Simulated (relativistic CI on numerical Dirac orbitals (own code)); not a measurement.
Radial parameters of Og110+

These numbers are calculated, not measured: Dirac-Coulomb-Breit CI, orbitals from a KLI potential per configuration, a model potential for QED, unscaled Slater integrals (own radial code, finite nucleus).

Slater integrals F^k, G^k are unscaled and averaged over j, outside the closed core 1s2; ζ comes from projecting the Hamiltonian with its Breit term on Σ l·s of the shell.

- 2s²2p⁴: F^2(2p,2p) = 2.3958e+06, ζ(2p) = 8.1573e+07 cm⁻¹; <r>(2p) = 0.03608, <r^2>(2p) = 0.001668 (bohr units).
- 2s2p⁵: G^1(2s,2p) = 2.8506e+06, ζ(2p) = 8.1629e+07 cm⁻¹; <r>(2s) = 0.03551, <r^2>(2s) = 0.001568, <r>(2p) = 0.03609, <r^2>(2p) = 0.001669 (bohr units).
- 2s²2p³3s: F^2(2p,2p) = 2.4042e+06, ζ(2p) = 8.2151e+07, G^1(2p,3s) = 323040 cm⁻¹; <r>(2p) = 0.03596, <r^2>(2p) = 0.001657, <r>(3s) = 0.08959, <r^2>(3s) = 0.009351 (bohr units).

Averages of the first 10 configurations, taken without configuration mixing, which lowers the lowest level and can move excited configurations by several eV; other configurations of the list can lie among them:

| Configuration | Parity | States | Average energy above the lowest level (eV) |
| --- | --- | --- | --- |
| 2s²2p⁴ | even | 15 | 10105.5 |
| 2s2p⁵ | odd | 12 | 20901.5 |
| 2p⁶ | even | 1 | 31826.5 |
| 2s²2p³3s | odd | 40 | 35412.3 |
| 2s²2p³3p | even | 120 | 38548.9 |
| 2s²2p³3d | odd | 200 | 40698.3 |
| 2p⁵3s | odd | 12 | 57081.3 |
| 2s2p⁴3s | even | 60 | 46182.0 |
| 2s²2p³4s | odd | 40 | 47008.6 |
| 2p⁵3p | even | 36 | 60183.5 |

Time and hardware: the run behind this took 1.1 s of wall time on one thread (processor not recorded).
